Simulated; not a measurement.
Reactions of `C[Si](C)(F)BF`.

Program: an electronic-structure code. Geometries: PBE0-D4/def2-TZVP. ΔE: electronic, gas phase. CCSD(T)/CBS is the MP2 limit (def2-TZVPP, def2-QZVPP) plus CCSD(T) − MP2 in def2-TZVPP, frozen cores. This one scheme is used for every species, atoms too. DFT in def2-TZVPP. B3LYP here is the variant with VWN-RPA as its local correlation; programs differ in this. Open shells (•) are unrestricted, without spin–orbit coupling. Spin–orbit coupling would lower the free atoms: a little for B, C, F, Si. Elements past krypton have def2 core potentials. Bonds to Br, I, Se are less sure, by a few kJ/mol each and by 10 to 20 or more in all where they break to atoms, as the def2 sets lack core-valence functions. Scalar relativity is left out up to krypton. One conformer a species, not always the lowest.

```csv
reaction,CCSD(T)/CBS(def2) (kJ/mol)
`C[Si](C)(F)BF` + HBr → `C[Si](C)(F)Br` + `BF`,-149
`C[Si](C)(F)BF` + H₂Se → `C[Si](C)(F)[SeH]` + `BF`,?
`C[Si](C)(F)BF` → B• + 2 C• + 2 F• + 7 H• + Si•,?
`C[Si](C)(F)BF` + `[AlH2][BH]Cl` → `FBBCl` + `C[Si](C)(F)[AlH2]`,?
`C[Si](C)(F)BF` + NH₃ → `C[Si](C)(N)F` + `BF`,-108
`C[Si](C)(F)BF` + `N#COBO` → `OBOBF` + `C[Si](C)(F)C#N`,-317
`C[Si](C)(F)BF` + `FCI` → `C[Si](C)(F)I` + `FBCF`,-184
`C[Si](C)(F)BF` + `C#CC#N` → `C[Si](C)(F)C#N` + `C#CBF`,-149
`C[Si](C)(F)BF` + H–F → `C[Si](C)(F)F` + `BF`,-198
`C[Si](C)(F)BF` → `FBF` + `C[Si]C`,178
```

(1) Fill in the missing values. (Estimate.)

Largest T1 diagnostic: 0.015, for `N#COBO`.

Answers

(1) Computed: `C[Si](C)(F)BF` + H₂Se → `C[Si](C)(F)[SeH]` + `BF`: -106.5 kJ/mol; `C[Si](C)(F)BF` → B• + 2 C• + 2 F• + 7 H• + Si•: +5087.9 kJ/mol; `C[Si](C)(F)BF` + `[AlH2][BH]Cl` → `FBBCl` + `C[Si](C)(F)[AlH2]`: -20.4 kJ/mol.

Wall-clock times of runs on species here (2 to 13 atoms): PBE0-D4/def2-TZVPP single point (23 runs), 0.15 to 6.5 s each on 2 to 4 threads, plus one NVIDIA H100 GPU for 2 of the runs; PBE0-D4/def2-TZVP vibrational analysis (20 runs), 1.2 s to 3.7 min each on 2 to 4 threads, plus one NVIDIA H100 GPU for one of the runs. They ran on various AMD EPYC, Arm Neoverse and Intel Xeon processors (where recorded). Some hosts and some GPUs were shared, and the program was a development build.
